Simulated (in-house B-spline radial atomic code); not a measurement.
Successive ionisation energies of lawrencium; each step leads to the configuration of the next row (after the last: bare). NIST's values go from ground level to ground level; the uncertainty of those that are theory runs from under 0.1 % in few-electron ions to several per cent in heavy many-electron ones. Computed with a B-spline radial code for spherical atoms: non-relativistic Hartree-Fock, average of the configuration, point nuclei.

This level leaves out relativity, spin-orbit splitting included, which matters for heavy ions.

```
   ion  configuration  ionisation energy (eV)  tabulated value (eV)    tabulated kind  computed minus tabulated (eV)  highest orbital  largest mean radius (bohr)
 Lr95+   [He] 2s2 2p4                 32550.2                 33400  tabulated theory                           -850               2p                    0.059819
 Lr96+   [He] 2s2 2p3                 33020.9                 33900  tabulated theory                           -879               2p                    0.059644
 Lr97+   [He] 2s2 2p2                 33494.3                 41600  tabulated theory                          -8106               2p                    0.059469
 Lr98+   [He] 2s2 2p1                 33970.5                 42300  tabulated theory                          -8329               2p                    0.059296
 Lr99+       [He] 2s2                 34561.5                 43200  tabulated theory                          -8638               2s                    0.059123
Lr100+       [He] 2s1                 34977.4                 43759  tabulated theory                          -8782               2s                    0.058963
Lr101+            1s2                142594.1                170116  tabulated theory                         -27522               1s                    0.014616
Lr102+            1s1                144342.8                172928  tabulated theory                         -28585               1s                    0.014563
```

**Question.** Where is the largest jump?

**Answer.** From Lr100+ to Lr101+, by a factor of 4.08 (34977 to 142590 eV); the highest orbital goes from 2s to 1s.

Timing: 8 timed runs behind this needed 0.01 to 0.05 s of wall time each (median 0.03 s), on one thread (processor not recorded).
